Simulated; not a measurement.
The numbers below are computed, except where a source is named.
Ni I, configuration [Ar] 3d8 4s2 (the NIST ground configuration).

Level of theory: Dirac Kohn-Sham, PBEsol, spin-unpolarised, spherical densities, point nucleus; open shells fill j = l - 1/2 first (a radial shooting solver on a logarithmic mesh with Libxc functionals).

Energy parts (Ry):
part                       energy
total                 -3038.56922
kinetic                3087.40337
electron-nucleus      -7303.34694
Hartree                1301.27340
exchange-correlation   -123.89905

Orbitals (lengths in bohr, moments of r in powers of bohr; <r^-3> diverges for s and p1/2):
| orbital | occ. | eigenvalue (Ry) | <r^-3> | <r^4> |
|---|---|---|---|---|
| 1s1/2 | 2 | -602.8574 | - | 0.00003992 |
| 2s1/2 | 2 | -72.06424 | - | 0.008750 |
| 2p1/2 | 2 | -62.87914 | - | 0.006355 |
| 2p3/2 | 4 | -61.59607 | 606.2 | 0.006683 |
| 3s1/2 | 2 | -8.13811 | - | 0.6560 |
| 3p1/2 | 2 | -5.34321 | - | 0.8817 |
| 3p3/2 | 4 | -5.18075 | 77.28 | 0.9301 |
| 3d3/2 | 4 | -0.66337 | 7.068 | 5.844 |
| 3d5/2 | 4 | -0.64578 | 6.902 | 6.080 |
| 4s1/2 | 2 | -0.41605 | - | 148.3 |

The highest occupied level is 4s1/2 at -5.661 eV. Summed over all electrons, <r^2> = 35.45 bohr^2, which gives a Langevin (diamagnetic) susceptibility term of -28.1 x 10^-6 cm^3/mol.

The calculation behind this took 0.14 s of wall time on one thread (processor not recorded).
